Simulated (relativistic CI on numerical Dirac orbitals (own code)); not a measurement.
Radial parameters of Rg101+

Computed by Dirac-Coulomb-Breit CI, orbitals from a KLI potential per configuration, model QED (radiative potential, 1s self-energy scaled to tabulated hydrogen-like ionisation energies up to Z = 110 and extrapolated), unscaled Slater integrals (own radial code, finite nucleus).

Slater integrals F^k, G^k are unscaled and averaged over j, outside the closed core 1s2; ζ comes from projecting the Hamiltonian with its Breit term on Σ l·s of the shell.

- 2s2 2p5 3s: ζ(2p) = 5.6298e+07, G^1(2p,3s) = 278320 cm⁻¹; <r>(2p) = 0.0398, <r^2>(2p) = 0.002003, <r>(3s) = 0.1011, <r^2>(3s) = 0.01185 (bohr units).
- 2s2 2p5 3p: ζ(2p) = 5.6312e+07, F^2(2p,3p) = 669680, G^0(2p,3p) = 313090, G^2(2p,3p) = 305760, ζ(3p) = 1.5992e+07 cm⁻¹; <r>(2p) = 0.0398, <r^2>(2p) = 0.002003, <r>(3p) = 0.1053, <r^2>(3p) = 0.01307 (bohr units).
- 2s2 2p5 3d: ζ(2p) = 5.6363e+07, F^2(2p,3d) = 771280, G^1(2p,3d) = 695900, G^3(2p,3d) = 400400, ζ(3d) = 1.8006e+06 cm⁻¹; <r>(2p) = 0.0398, <r^2>(2p) = 0.002003, <r>(3d) = 0.09683, <r^2>(3d) = 0.01082 (bohr units).

Averages of the first 10 configurations, taken without configuration mixing, which lowers the lowest level and can move excited configurations by several eV; other configurations of the list can lie among them:

```tsv
Configuration	Parity	States	Average energy above the lowest level (eV)
2s2 2p6	even	1	3.3
2s2 2p5 3s	odd	12	21469.0
2s2 2p5 3p	even	36	23730.0
2s2 2p5 3d	odd	60	25329.1
2s 2p6 3s	even	4	29361.7
2s2 2p5 4s	odd	12	30892.7
2s 2p6 3p	odd	12	31608.7
2s2 2p5 4p	even	36	31812.3
2s2 2p4 3s2	even	15	43154.5
2s2 2p5 4d	odd	60	32464.4
```

The calculation behind this took 1.1 s (wall time) on one thread (processor not recorded).
